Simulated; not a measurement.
All-electron atom: U+ in [Rn] 5f3 7s2. Method: scalar-relativistic Kohn-Sham, Slater X-alpha with alpha = 0.896, spin-polarised, spherical densities, finite nucleus; open shells are filled with parallel spins first (spin-orbit coupling, left out, can overturn this in heavy ions); Fermi nuclear charge, rms radius 5.8571 fm; computed with a radial shooting solver on a logarithmic mesh with Libxc functionals.

Unscreened Slater integrals over Kohn-Sham orbitals (eV). They are taken over the spin-up orbitals.

\begin{tabular}{lr}
integral & value \\ \hline
F0(7s,7s) & 6.9688 \\
F0(7s,5f) & 8.7065 \\
G3(7s,5f) & 0.61521 \\
F0(7s,6p) & 8.4446 \\
G1(7s,6p) & 0.87213 \\
F0(7s,6s) & 8.6516 \\
G0(7s,6s) & 0.38319 \\
F0(5f,5f) & 18.290 \\
F2(5f,5f) & 9.0574 \\
F4(5f,5f) & 5.8818 \\
F6(5f,5f) & 4.3039 \\
F0(5f,6p) & 15.351 \\
F2(5f,6p) & 7.0788 \\
G2(5f,6p) & 4.9778 \\
G4(5f,6p) & 3.6405 \\
F0(5f,6s) & 17.401 \\
G3(5f,6s) & 5.7626 \\
F0(6p,6p) & 13.908 \\
F2(6p,6p) & 7.6129 \\
F0(6p,6s) & 15.131 \\
G1(6p,6s) & 9.4822 \\
F0(6s,6s) & 16.919 \\
\end{tabular}

Derived for the open shells (J is the average intra-shell exchange parameter used in DFT+U). 5f: F4/F2 = 0.649, F6/F2 = 0.475, J = (286 F2 + 195 F4 + 250 F6)/6435 = 0.7480 eV.

The calculation behind this took 0.27 s of wall time on one thread (processor not recorded).
